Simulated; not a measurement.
Gd IV, configuration [Kr] 4d10 4f7 5s2 5p4 6p2 (not the ground configuration). Method: scalar-relativistic Kohn-Sham, PBE, spin-polarised, spherical densities, finite nucleus; open shells are filled with parallel spins first (spin-orbit coupling, left out, can overturn this in heavy ions); Fermi nuclear charge, rms radius 5.1569 fm; computed with a radial shooting solver on a logarithmic mesh with Libxc functionals.

Unscreened Slater integrals over Kohn-Sham orbitals (eV). They are taken over the spin-up orbitals.

integral,value
"F0(6p,6p)",7.3509
"F2(6p,6p)",4.0919
"F0(6p,4f)",9.5982
"F2(6p,4f)",1.5536
"G2(6p,4f)",0.41383
"G4(6p,4f)",0.38386
"F0(6p,5p)",9.0660
"F2(6p,5p)",2.6386
"G0(6p,5p)",0.51025
"G2(6p,5p)",0.71246
"F0(6p,5s)",9.2101
"G1(6p,5s)",0.82857
"F0(4f,4f)",30.736
"F2(4f,4f)",14.622
"F4(4f,4f)",9.1728
"F6(4f,4f)",6.5983
"F0(4f,5p)",19.982
"F2(4f,5p)",7.1126
"G2(4f,5p)",3.6363
"G4(4f,5p)",2.8571
"F0(4f,5s)",22.004
"G3(4f,5s)",4.1796
"F0(5p,5p)",16.768
"F2(5p,5p)",9.1180
"F0(5p,5s)",17.746
"G1(5p,5s)",11.998
"F0(5s,5s)",18.982

Derived for the open shells (J is the average intra-shell exchange parameter used in DFT+U). 4f: F4/F2 = 0.627, F6/F2 = 0.451, J = (286 F2 + 195 F4 + 250 F6)/6435 = 1.184 eV. 5p: J = F2/5 = 1.824 eV. 6p: J = F2/5 = 0.8184 eV.

Run time: the calculation behind this needed 0.23 s (wall time) on one thread (processor not recorded).
